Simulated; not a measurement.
The gradient vanishes at this geometry of Al(Me)2(OH) (point group Cs).

```xyz
11

Al    -0.0658    -0.2790     0.0000
C      1.8551    -0.1732     0.0000
H      2.9343    -0.1086     0.0000
H      1.5064    -1.2168     0.0000
H      1.4138     0.8317     0.0000
C     -1.3268     1.1968     0.0000
H     -2.0153     2.0308     0.0000
H     -1.8360     0.2265     0.0000
H     -0.2881     1.5512     0.0000
O     -0.6239    -1.8995     0.0000
H     -1.5534    -2.1599     0.0000
```
Charge 0, spin multiplicity 1.

**Question.** Is this stationary point a minimum or a saddle point for PBE/def2-TZVP, restricted as run? Give the evidence from the Hessian.

**Answer.** Saddle of order 5. Modes (cm⁻¹): 1448i, 1273i, 356i, 341i, 278i, 124 (the lowest ones). The lowest imaginary mode moves mainly H5, H9, H8, H4. Stepping along it and relaxing lowers the energy by 122.0 kcal/mol: the bonds are kept (that point against this one: sorted bond angles differing by up to 67°), and the point group is then C1 (very flat minimum (lowest mode 8 cm⁻¹; its symmetry is not resolved)). The drop is so large because both methyl carbons are planar at the saddle and become tetrahedral on relaxing.
